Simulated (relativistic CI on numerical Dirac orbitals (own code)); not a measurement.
**Line list: Electric-dipole lines, Hs9+**

Method of calculation: Dirac-Coulomb-Breit CI, separate exchange-only KLI orbitals for each configuration, model QED, unscaled Slater integrals (own radial code, finite nucleus).

Configuration list (outside the closed core [Xe] 4f14): 5d10 5f13 6s2 6p6, 5d10 5f14 6s2 6p5, 5d10 5f13 6s2 6p5 6d, 5d10 5f12 6s2 6p6 6d, 5d10 5f14 6s 6p6, 5d10 5f13 6s2 6p5 6f, 5d10 5f13 6s 6p6 6d, 5d10 5f12 6s2 6p6 7s, 5d10 5f13 6s2 6p5 7s, 5d10 5f12 6s2 6p6 5g, 5d10 5f13 6s2 6p5 6g, 5d10 5f12 6s2 6p6 7p, 5d10 5f13 6s2 6p5 7p, 5d10 5f13 6s 6p6 6f, 5d10 5f12 6s2 6p6 6f, 5d9 5f14 6s2 6p6, 5d10 5f11 6s2 6p6 6d 7p, 5d10 5f12 6s2 6p6 7d, 5d10 5f13 6p6 6d2, 5d10 5f14 6p5 6d2, 5d10 5f13 6p5 6d3, 5d10 5f12 6p6 6d3, 5d10 5f13 6p5 6d2 6f. Double excitations out of closed p, d and f shells are left out; levels of such configurations are missing from the list, as are those of other unlisted configurations, and high levels can miss mixing partners. Some configurations lack a partner that the ground configuration has and come out too high, among them 5d10 5f12 6s2 6p6 7s, 5d10 5f13 6s2 6p5 7s, 5d10 5f12 6s2 6p6 5g, 5d10 5f13 6s2 6p5 6g, 5d10 5f12 6s2 6p6 7p.

| λ vac (Å) | Lower | Upper | A (s⁻¹) | E lower (cm⁻¹) | E upper (cm⁻¹) |
| --- | --- | --- | --- | --- | --- |
| 145.67 | 5d10 5f13 6s2 6p6 2F°_7/2 [2] | 5d10 5f13 6s2 6p5 6d 2F_7/2 [283] | 3.42e+11 | 59611 | 746077 |
| 145.97 | 5d10 5f13 6s2 6p6 2F°_7/2 [2] | 5d10 5f13 6s2 6p5 6d 2F_5/2 [280] | 1.61e+11 | 59611 | 744681 |
| 146.04 | 5d10 5f13 6s2 6p6 2F°_5/2 [3] | 5d10 5f13 6s2 6p5 6d 2F_5/2 [326] | 3.38e+11 | 95219 | 779942 |
| 146.50 | 5d10 5f13 6s2 6p6 2F°_7/2 [2] | 5d10 5f13 6s2 6p5 6d 4F_9/2 [279] | 1.81e+11 | 59611 | 742200 |
| 146.71 | 5d10 5f13 6s2 6p6 2F°_7/2 [2] | 5d10 5f13 6s2 6p5 6d 2F_5/2 [277] | 9.57e+10 | 59611 | 741220 |
| 146.97 | 5d10 5f13 6s2 6p6 2F°_5/2 [3] | 5d10 5f13 6s2 6p5 6d 2D_3/2 [320] | 3.05e+11 | 95219 | 775648 |
| 147.06 | 5d10 5f13 6s2 6p6 2F°_5/2 [3] | 5d10 5f13 6s2 6p5 6d 2G_7/2 [318] | 3.68e+11 | 95219 | 775224 |
| 147.36 | 5d10 5f13 6s2 6p6 2F°_7/2 [2] | 5d10 5f13 6s2 6p5 6d 2G_9/2 [273] | 2.19e+11 | 59611 | 738219 |
| 148.80 | 5d10 5f13 6s2 6p6 2F°_7/2 [2] | 5d10 5f13 6s2 6p5 6d 2D_5/2 [267] | 1.47e+11 | 59611 | 731661 |
| 167.92 | 5d10 5f14 6s2 6p5 2P°_3/2 [1] | 5d10 5f14 6s 6p6 2S_1/2 [192] | 2.26e+11 | 0 | 595505 |
| 192.33 | 5d10 5f13 6s2 6p6 2F°_7/2 [2] | 5d10 5f12 6s2 6p6 6d 2D_5/2 [171] | 6.97e+10 | 59611 | 579558 |
| 196.15 | 5d10 5f13 6s2 6p6 2F°_7/2 [2] | 5d10 5f13 6s2 6p5 7s 4F_5/2 [162] | 7.06e+10 | 59611 | 569421 |
| 196.21 | 5d10 5f13 6s2 6p6 2F°_5/2 [3] | 5d10 5f12 6s2 6p6 6d 2D_3/2 [196] | 1.33e+11 | 95219 | 604885 |
| 196.52 | 5d10 5f13 6s2 6p6 2F°_7/2 [2] | 5d10 5f13 6s2 6p5 7s 2F_7/2 [161] | 7.27e+10 | 59611 | 568477 |
| 197.34 | 5d10 5f13 6s2 6p6 2F°_7/2 [2] | 5d10 5f12 6s2 6p6 6d 2G_9/2 [159] | 1.52e+11 | 59611 | 566360 |
| 197.41 | 5d10 5f13 6s2 6p6 2F°_7/2 [2] | 5d10 5f12 6s2 6p6 6d 2F_7/2 [158] | 1.26e+11 | 59611 | 566181 |
| 197.49 | 5d10 5f13 6s2 6p6 2F°_5/2 [3] | 5d10 5f12 6s2 6p6 6d 2F_5/2 [194] | 2.42e+11 | 95219 | 601585 |
| 198.07 | 5d10 5f13 6s2 6p6 2F°_5/2 [3] | 5d10 5f12 6s2 6p6 6d 2G_7/2 [193] | 2.12e+11 | 95219 | 600092 |
| 198.77 | 5d10 5f13 6s2 6p6 2F°_7/2 [2] | 5d10 5f12 6s2 6p6 6d 2G_7/2 [153] | 6.84e+10 | 59611 | 562703 |
| 198.85 | 5d10 5f13 6s2 6p6 2F°_7/2 [2] | 5d10 5f12 6s2 6p6 6d 2H_9/2 [151] | 5.75e+10 | 59611 | 562492 |
| 208.35 | 5d10 5f14 6s2 6p5 2P°_3/2 [1] | 5d10 5f13 6s2 6p5 6d 2D_5/2 [69] | 4.54e+10 | 0 | 479965 |
| 254.48 | 5d10 5f13 6s2 6p5 6d 4D_7/2 [5] | 5d10 5f13 6s2 6p5 6f 4F°_7/2 [323] | 3.83e+10 | 386090 | 779052 |
| 256.79 | 5d10 5f13 6s2 6p5 6d 2I_13/2 [13] | 5d10 5f13 6s2 6p5 6f 2I°_13/2 [363] | 2.67e+10 | 405686 | 795117 |
| 256.86 | 5d10 5f13 6s2 6p5 6d 2G_7/2 [6] | 5d10 5f13 6s2 6p5 6f 4D°_7/2 [333] | 2.85e+10 | 395761 | 785085 |
| 257.34 | 5d10 5f13 6s2 6p5 6d 4D_7/2 [5] | 5d10 5f13 6s2 6p5 6f 4P°_5/2 [317] | 6.91e+10 | 386090 | 774683 |
| 259.27 | 5d10 5f13 6s2 6p5 6d 4P_5/2 [7] | 5d10 5f13 6s2 6p5 6f 4P°_5/2 [329] | 3.85e+10 | 396343 | 782048 |
| 259.42 | 5d10 5f13 6s2 6p5 6d 4G_9/2 [8] | 5d10 5f13 6s2 6p5 6f 4H°_11/2 [330] | 5.60e+10 | 397482 | 782953 |
| 260.57 | 5d10 5f13 6s2 6p5 6d 2G_7/2 [6] | 5d10 5f13 6s2 6p5 6f 2H°_9/2 [324] | 3.18e+10 | 395761 | 779537 |
| 261.64 | 5d10 5f13 6s2 6p5 6d 4H_9/2 [34] | 5d10 5f13 6s2 6p5 6f 4I°_11/2 [400] | 7.83e+10 | 436935 | 819133 |
| 261.74 | 5d10 5f13 6s2 6p5 6d 4G_9/2 [8] | 5d10 5f13 6s2 6p5 6f 2H°_9/2 [324] | 2.79e+10 | 397482 | 779537 |
| 262.04 | 5d10 5f13 6s2 6p5 6d 2H_11/2 [11] | 5d10 5f13 6s2 6p5 6f 2I°_13/2 [336] | 7.09e+10 | 404049 | 785670 |
| 262.49 | 5d10 5f13 6s2 6p5 6d 4D_7/2 [12] | 5d10 5f13 6s2 6p5 6f 4G°_9/2 [338] | 3.51e+10 | 404891 | 785861 |
| 263.09 | 5d10 5f13 6s2 6p5 6d 2I_13/2 [13] | 5d10 5f13 6s2 6p5 6f 2K°_15/2 [337] | 6.85e+10 | 405686 | 785781 |
| 263.75 | 5d10 5f13 6s2 6p5 6d 2H_9/2 [14] | 5d10 5f13 6s2 6p5 6f 4G°_11/2 [343] | 5.04e+10 | 408171 | 787321 |
| 263.78 | 5d10 5f13 6s2 6p5 6d 4G_11/2 [17] | 5d10 5f13 6s2 6p5 6f 2I°_13/2 [363] | 4.25e+10 | 416010 | 795117 |
| 274.79 | 5d10 5f13 6s2 6p5 6d 4I_15/2 [19] | 5d10 5f13 6s2 6p5 6f 4K°_17/2 [340] | 8.82e+10 | 422086 | 785997 |
| 277.19 | 5d10 5f13 6s2 6p5 6d 2H_11/2 [24] | 5d10 5f13 6s2 6p5 6f 4H°_13/2 [349] | 5.63e+10 | 427719 | 788486 |
| 277.58 | 5d10 5f13 6s2 6p5 6d 4F_9/2 [25] | 5d10 5f13 6s2 6p5 6f 2H°_11/2 [348] | 5.20e+10 | 428189 | 788439 |
| 277.78 | 5d10 5f13 6s2 6p5 6d 4H_13/2 [23] | 5d10 5f13 6s2 6p5 6f 4I°_15/2 [344] | 6.02e+10 | 427361 | 787361 |
| 278.32 | 5d10 5f13 6s2 6p5 6d 4G_11/2 [26] | 5d10 5f13 6s2 6p5 6f 4H°_13/2 [346] | 6.00e+10 | 428399 | 787697 |
| 284.78 | 5d10 5f13 6s2 6p5 6d 4H_13/2 [40] | 5d10 5f13 6s2 6p5 6f 4I°_15/2 [366] | 6.17e+10 | 445685 | 796834 |
| 285.93 | 5d10 5f13 6s2 6p5 6d 2H_11/2 [43] | 5d10 5f13 6s2 6p5 6f 4H°_13/2 [372] | 4.68e+10 | 450510 | 800243 |
| 342.27 | 5d10 5f13 6s2 6p5 6d 4I_15/2 [19] | 5d10 5f13 6s2 6p5 7p 4H°_13/2 [250] | 1.90e+10 | 422086 | 714251 |
| 428.25 | 5d10 5f13 6s2 6p5 6d 2I_13/2 [13] | 5d10 5f13 6s2 6p5 7p 2H°_11/2 [211] | 1.24e+10 | 405686 | 639194 |
| 433.21 | 5d10 5f13 6s2 6p5 6d 2H_11/2 [11] | 5d10 5f13 6s2 6p5 7p 2G°_9/2 [208] | 1.12e+10 | 404049 | 634885 |

Terms are leading LS components. Brackets give the number of a level in order of energy, since labels repeat. The list gives strong lines, with weight on those to low levels, without lines whose two gauges differ by over a factor of 2.5, among the lowest 400 of 11402 levels, so that lines to higher ones, which can be the strongest, are missing. Levels whose partners in the same complex of configurations lie outside the list can be far off, and so can their lines. Rates are taken at the computed energies, electric ones in the length gauge.

At this charge transitions that keep the count of f electrons are usually good to a few per cent. Levels and lines within the n = 5 or 6 shells can be off by up to 10 % or somewhat more, and those that change n by about 2 %, since core polarisation is missing. Levels that differ in their count of f electrons can be misplaced by several ten thousand cm⁻¹, since the correlation energy of f electrons is missing or only estimated; rates across such gaps can be off by orders of magnitude. The computed lowest level isn't the tabulated ground level, which NIST ASD gives as 5f13 2F°7/2; for such ions that label comes from theory and may be the wrong one.

LS names give the leading component of a level, which can be under half, so a name can repeat, a term be missing and a line seem to break the LS rules.

Timing: the calculation behind this needed 50 s (wall time) on one thread of Intel Xeon Platinum 8375C (Ice Lake). The host was shared, so the time is rough.
